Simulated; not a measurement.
Problem. The mean radii <r> (bohr) of the occupied orbitals of an atom or ion are listed with their occupations. Method: scalar-relativistic Kohn-Sham, PBE, spin-unpolarised, spherical densities, point nucleus; computed with a radial shooting solver on a logarithmic mesh with Libxc functionals.

orbital  occ.      <r>
1s          2  0.01157
2s          2  0.04856
2p          6  0.04692
3s          2   0.1258
3p          6   0.1329
3d         10   0.1216
4s          2   0.2698
4p          6   0.2959
4d         10   0.3056
4f         14   0.2945
5s          2   0.5444
5p          6   0.6204
5d         10   0.7129
6s          2    1.177
6p          6    1.473
5f         12   0.9774
7s          1    2.768

Name the element and its charge.

Solution. Z = 102, nobelium, charge +3: No3+ in [Rn] 5f12 7s1. The 1s radius gives Z: for a bare nucleus <r> = (2 gamma + 1)/(2Z) with gamma = sqrt(1 - (Z/c)^2), 0.01145 bohr for Z = 102, and screening makes it slightly larger (0.01157 here). The occupations add up to 99, and the charge is Z minus that.

The run behind this took 0.11 s (wall time) on one thread (processor not recorded).
